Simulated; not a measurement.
C4H3BrS, SMILES `Brc1ccsc1`. The species carries charge 0 and has multiplicity 1.

Z-matrix (Å, degrees):
```
C
C 1 1.416
C 1 1.361 2 113.8
Br 1 1.876 2 122.8 3 180.0
C 2 1.362 1 111.4 3 0.0
H 2 1.081 1 124.0 3 -180.0
S 3 1.704 1 110.5 2 -0.0
H 3 1.078 1 128.2 2 -180.0
H 5 1.079 2 127.9 1 180.0
```

(1) What are the harmonic wavenumbers in cm⁻¹ at PBE0-D4/def2-TZVP (finite differences of forces, unscaled)? (An estimate is asked.)

(2) Is this a minimum?

(3) Give the ideal-gas thermochemistry at 298.15 K and 1 bar (rigid rotor, harmonic oscillator; point group Cs, symmetry number 1).

Results:

(1) The calculation gave: 191, 242, 331, 472, 611, 642, 690, 793, 834, 885, 899, 904, 1099, 1117, 1225, 1402, 1454, 1558, 3244, 3270, 3280.

(2) Yes, all 21 modes are real.

(3) Zero-point energy 150.4 kJ/mol; H(298) − E = 166.9 kJ/mol; entropy 325.5 J/(mol·K), of which translation 172.4, rotation 119.0, vibration 34.1; G(298) − E = 69.8 kJ/mol.

Wall times of runs on this molecule (9 atoms): PBE0-D4/def2-TZVP relaxation, 46 s; PBE0-D4/def2-TZVP vibrational analysis, 3.9 min. They ran on 4 threads of Arm Neoverse V1. The hosts were shared with other jobs. The program was a development build.
